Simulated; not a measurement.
Values are calculated unless marked as measured or tabulated.
All-electron atom: Rn in [Rn] (the NIST ground configuration). Level of theory: scalar-relativistic Kohn-Sham, BLYP, spin-polarised, spherical densities, point nucleus (a radial shooting solver on a logarithmic mesh with Libxc functionals).

Unscreened Slater integrals over Kohn-Sham orbitals (eV). They are taken over the spin-up orbitals.

\begin{tabular}{lr}
integral & value \\ \hline
F0(6p,6p) & 9.8849 \\
F2(6p,6p) & 5.2712 \\
F0(6p,6s) & 11.134 \\
G1(6p,6s) & 6.6557 \\
F0(6p,5d) & 12.361 \\
F2(6p,5d) & 3.7418 \\
G1(6p,5d) & 1.2318 \\
G3(6p,5d) & 1.0971 \\
F0(6p,5p) & 12.631 \\
F2(6p,5p) & 2.9836 \\
G0(6p,5p) & 0.48585 \\
G2(6p,5p) & 0.66116 \\
F0(6s,6s) & 13.172 \\
F0(6s,5d) & 15.653 \\
G2(6s,5d) & 2.9329 \\
F0(6s,5p) & 16.192 \\
G1(6s,5p) & 1.2892 \\
F0(5d,5d) & 22.761 \\
F2(5d,5d) & 12.007 \\
F4(5d,5d) & 8.0980 \\
F0(5d,5p) & 24.952 \\
F2(5d,5p) & 12.854 \\
G1(5d,5p) & 15.857 \\
G3(5d,5p) & 9.9375 \\
F0(5p,5p) & 28.072 \\
F2(5p,5p) & 15.162 \\
\end{tabular}

Time and hardware: the calculation behind this needed 0.44 s of wall time on one thread (processor not recorded).
